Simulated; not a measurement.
Input (CCSD(T)/6-31G*):

Input:
```yaml
crystal:
  periodic: [false, false, false]
  atoms:
    - {symbol: Si, position_ang: [0.11510909, 0.00000000, -1.55811833]}
    - {symbol: C, position_ang: [-0.53717574, 0.00000000, 0.00000000]}
    - {symbol: Si, position_ang: [0.11510909, 0.00000000, 1.55811833]}
basis:
  gaussian:
    orbitals: 6-31G*
magnetization: {spin_polarized: false}
correlation: {method: ccsd_t, electrons: outside_noble_gas}
```

End of the output:

```
integrals: 0.02 GiB planned
476 factors; integrals over basis functions are off by at most 8.3e-4 eV
mean field: 0.11 GiB planned
mean field evaluation 1: about -16747.4216 eV, gradient 3.4e1 eV
mean field evaluation 2: about -16747.5832 eV, gradient 3.4e1 eV
mean field evaluation 4: about -16750.7779 eV, gradient 2.9e0 eV
mean field evaluation 8: about -16750.8310 eV, gradient 1.2e-1 eV
mean field evaluation 16: about -16748.1649 eV, gradient 2.8e1 eV
mean field -16750.83122067 eV, -615.5816932385 hartree, gradient 2.6e-6 eV, S^2 0.000000; 0 other end points of the search recorded, 0 dependent functions left out
11 core orbitals not correlated
reference -16750.83122067 eV, -615.5816932385 hartree; 6, 6 occupied and 36, 36 virtual orbitals, 476 factors
second order -7.48259308 eV of doubles, -0.00000000 eV of singles
coupled cluster: 0.07 GiB planned
cycle   1  -7.56742201 eV  change   -8.5e-2 eV  update   1.1e-1
cycle   2  -7.95110592 eV  change   -3.8e-1 eV  update   3.8e-2
cycle   3  -8.03622529 eV  change   -8.5e-2 eV  update   1.8e-2
cycle   4  -8.03248892 eV  change    3.7e-3 eV  update   5.0e-3
cycle   5  -8.03579979 eV  change   -3.3e-3 eV  update   3.0e-3
cycle   6  -8.03534280 eV  change    4.6e-4 eV  update   1.3e-3
cycle   7  -8.03548873 eV  change   -1.5e-4 eV  update   4.2e-4
cycle   8  -8.03549510 eV  change   -6.4e-6 eV  update   1.3e-4
cycle   9  -8.03544750 eV  change    4.8e-5 eV  update   4.9e-5
cycle  10  -8.03544658 eV  change    9.2e-7 eV  update   1.8e-5
cycle  11  -8.03545744 eV  change   -1.1e-5 eV  update   6.7e-6
perturbative correction -0.54289598 eV, -0.0199510593 hartree
Total energy: -16759.40957409 eV, -615.8969419119 hartree
```
